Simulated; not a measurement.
The numbers below are computed, except where a source is named.
Species: Te4+. Configuration: [Kr] 4d10 5s2.

Code: a radial shooting solver on a logarithmic mesh with Libxc functionals. Model: Dirac Kohn-Sham, LDA (Slater exchange, Perdew-Wang correlation), spin-unpolarised, spherical densities, finite nucleus; Fermi nuclear charge, rms radius 4.7423 fm.

Energy parts (hartree):
| part | energy |
|---|---|
| total | -6787.56491 |
| kinetic | 7176.16008 |
| electron-nucleus | -16417.03764 |
| Hartree | 2622.36934 |
| exchange-correlation | -169.05670 |

Orbitals (lengths in bohr, moments of r in powers of bohr; <r^-3> diverges for s and p1/2; r(max) is where P^2 peaks):
| orbital | occ. | eigenvalue (hartree) | r(max) | <1/r> | <r^-3> |
|---|---|---|---|---|---|
| 1s1/2 | 2 | -1161.764 | 0.01795 | 55.52 | - |
| 2s1/2 | 2 | -179.5066 | 0.1016 | 12.93 | - |
| 2p1/2 | 2 | -168.3842 | 0.07795 | 12.92 | - |
| 2p3/2 | 4 | -158.3103 | 0.08266 | 11.95 | 4902 |
| 3s1/2 | 2 | -36.99497 | 0.2932 | 4.595 | - |
| 3p1/2 | 2 | -32.41161 | 0.2794 | 4.509 | - |
| 3p3/2 | 4 | -30.53443 | 0.2900 | 4.271 | 932.4 |
| 3d3/2 | 4 | -22.41438 | 0.2358 | 4.125 | 148.5 |
| 3d5/2 | 6 | -22.02135 | 0.2389 | 4.064 | 137.7 |
| 4s1/2 | 2 | -7.61719 | 0.7007 | 1.841 | - |
| 4p1/2 | 2 | -6.03781 | 0.7205 | 1.730 | - |
| 4p3/2 | 4 | -5.67626 | 0.7453 | 1.651 | 179.6 |
| 4d3/2 | 4 | -3.14617 | 0.8040 | 1.394 | 21.34 |
| 4d5/2 | 6 | -3.09092 | 0.8130 | 1.374 | 19.61 |
| 5s1/2 | 2 | -1.97546 | 1.698 | 0.7044 | - |

The highest occupied level is 5s1/2 at -53.755 eV. The density falls to 0.001 e/bohr^3 at r = 3.23 bohr. The electron density at the nucleus is 2.271e+05 e/bohr^3. For comparison, the ionisation energy in NIST's Atomic Spectra Database is 59 eV (measured). In exact Kohn-Sham theory the highest level is minus the ionisation energy, but local and semilocal functionals leave it too shallow, through self-interaction and a potential that decays too fast; potentials with the right tail come closer.

The calculation behind this took 0.1 s on one thread (processor not recorded).
